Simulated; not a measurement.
Se+, configuration [Ar] 3d9.5 4s2 4p3 4d0.5 (fractional occupations, a model configuration).

Method: Dirac Kohn-Sham, PBE, spin-unpolarised, spherical densities, finite nucleus; open shells are shared between the two j in proportion to 2j + 1; Fermi nuclear charge, rms radius 4.14 fm; computed with a radial shooting solver on a logarithmic mesh with Libxc functionals.

Energy parts (eV):
| part | energy |
|---|---|
| total | -66083.498 |
| kinetic | 67669.753 |
| electron-nucleus | -158981.436 |
| Hartree | 27600.794 |
| exchange-correlation | -2372.609 |

Orbitals (lengths in bohr, moments of r in powers of bohr; <r^-3> diverges for s and p1/2):
orbital  occ.  eigenvalue (eV)  <r^-3>
1s1/2       2        -12521.09       -
2s1/2       2        -1627.302       -
2p1/2       2        -1461.939       -
2p3/2       4        -1420.184    1177
3s1/2       2        -232.5471       -
3p1/2       2        -175.9376       -
3p3/2       4        -169.9933   169.1
3d3/2     3.8         -72.4341   20.96
3d5/2     5.7         -71.5126   20.31
4s1/2       2         -30.0022       -
4p1/2       1         -18.2106       -
4p3/2       2         -17.7058   14.43
4d3/2     0.2          -4.4807  0.4809
4d5/2     0.3          -4.4605  0.4671

The highest occupied level is 4d5/2 at -4.461 eV. Summed over all electrons, <r^2> = 38.24 bohr^2, which gives a Langevin (diamagnetic) susceptibility term of -30.3 x 10^-6 cm^3/mol. The density falls to 0.001 e/bohr^3 at r = 4.07 bohr.

The run behind this needed 0.11 s of wall time on one thread of Arm Neoverse V2. The host was shared, so the time is rough.
